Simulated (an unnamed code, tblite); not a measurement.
Two members of one family (Same ligands, another metal), computed with the unnamed code in the gas phase. HOMO and LUMO are taken over both spins. Singlets are spin-restricted. Sets without diffuse functions give affinities that are too small. The spins of the ions were chosen, not always searched. Names give formal oxidation states. A dash marks a value that wasn't run or was left out as unsound. The structures are stationary points that may keep the symmetry of their start. Remarks come from the PBE and PBE0 runs and from stability tests at other levels; not every state was tested. A HOMO above zero means that the electron is unbound at that level and held by the basis, or that self-interaction error raises the level; the energy of removing that electron tells which. HOMO above LUMO (over both spins in singlets and doublets, within one spin in higher multiplets; at PBE or PBE0), or a gap under 0.15 eV within one spin, warns that the state may not be the lowest or that an electron is smeared out.

First: V(CO)6 (doublet, charge 0, PBE-D4/def2-SVP geometry; reduced ion singlet).

```csv
atom,x (Å),y (Å),z (Å)
V1,0.002,-0.001,0.000
C2,1.188,-1.477,0.607
O3,1.870,-2.345,0.954
C4,-1.188,1.473,-0.604
O5,-1.877,2.338,-0.946
C6,1.432,1.379,0.073
O7,2.258,2.190,0.103
C8,-1.432,-1.376,-0.076
O9,-2.263,-2.181,-0.110
C10,-0.671,0.397,1.828
O11,-1.073,0.629,2.888
C12,0.676,-0.398,-1.828
O13,1.077,-0.628,-2.890
```

```tsv
level	HOMO (eV)	LUMO (eV)	gap (eV)	vertical EA (eV)
PBE-D4/def2-SVP	-5.65	-5.25	0.39	–
PBE-D4/def2-TZVP	-5.85	-5.46	0.39	3.13
r2SCAN-D4/def2-TZVP	-5.95	-5.34	0.62	3.10
PBE0-D4/def2-SVP	-6.50	-4.19	2.31	–
PBE0-D4/def2-TZVP	-6.63	-4.32	2.31	2.91
```

Metal–donor distances: 6 × C 1.99 Å. Remarks: no other spin run.

Second: Cr(CO)6 (singlet, charge 0, PBE-D4/def2-SVP geometry).

```
atom    x (Å)    y (Å)    z (Å)
 Cr1   0.0004  -0.0009  -0.0010
  C2   0.7973   0.0849  -1.7171
  O3   1.2860   0.1401  -2.7654
  C4  -0.7960  -0.0848   1.7143
  O5  -1.2840  -0.1339   2.7623
  C6  -1.7143   0.1806  -0.7848
  O7  -2.7627   0.2938  -1.2610
  C8   1.7129  -0.1815   0.7852
  O9   2.7600  -0.2912   1.2676
 C10   0.1296   1.8814   0.1521
 O11   0.2081   3.0318   0.2481
 C12  -0.1290  -1.8843  -0.1541
 O13  -0.2083  -3.0360  -0.2462
```

Question: What does the change do? Estimate second minus first.

Answer: 
```json
{"level": "PBE-D4/def2-SVP", "Δ HOMO (eV)": "-0.73", "Δ LUMO (eV)": "2.92", "Δ gap (eV)": "3.65", "Δ vertical EA (eV)": "–"}
{"level": "PBE-D4/def2-TZVP", "Δ HOMO (eV)": "-0.73", "Δ LUMO (eV)": "2.89", "Δ gap (eV)": "3.62", "Δ vertical EA (eV)": "-2.90"}
{"level": "r2SCAN-D4/def2-TZVP", "Δ HOMO (eV)": "-0.81", "Δ LUMO (eV)": "2.89", "Δ gap (eV)": "3.70", "Δ vertical EA (eV)": "-2.90"}
{"level": "PBE0-D4/def2-SVP", "Δ HOMO (eV)": "-0.98", "Δ LUMO (eV)": "2.74", "Δ gap (eV)": "3.73", "Δ vertical EA (eV)": "–"}
{"level": "PBE0-D4/def2-TZVP", "Δ HOMO (eV)": "-0.97", "Δ LUMO (eV)": "2.70", "Δ gap (eV)": "3.67", "Δ vertical EA (eV)": "-2.88"}
```

Metal–donor distances: 6 × C 1.89 Å. The relaxed triplet lies at 2.68 eV (PBE0-D4/def2-TZVP) to 2.83 eV (PBE-D4/def2-TZVP) from the singlet. Remarks: restricted SCF unstable in HF, HOMO above zero (-1 doublet), gap within one spin near zero at PBE or PBE0 (-1 doublet).

Timing: runs behind this (inputs of 13 atoms), on Intel Xeon Platinum 8259CL or Intel Xeon Platinum 8375C. Among them: PBE-D4/def2-SVP single point in the unnamed code (2 runs), 3.5 to 5.5 s each on 4 threads; PBE0-D4/def2-SVP single point in the unnamed code (2 runs), 6 to 10 s each on 4 threads; PBE-D4/def2-SVP relaxation in the unnamed code (2 runs), 14 s each on 4 threads; PBE-D4/def2-TZVP single point in the unnamed code (6 runs), 6 to 42 s each on 4 threads; r2SCAN-D4/def2-TZVP single point in the unnamed code (6 runs), 10 to 81 s each on 4 threads; PBE0-D4/def2-TZVP single point in the unnamed code (6 runs), 14 s to 5 min each on 4 threads. The times give a sense of scale, and aren't a controlled comparison. The hosts were shared with other jobs. The unnamed code was a development build.
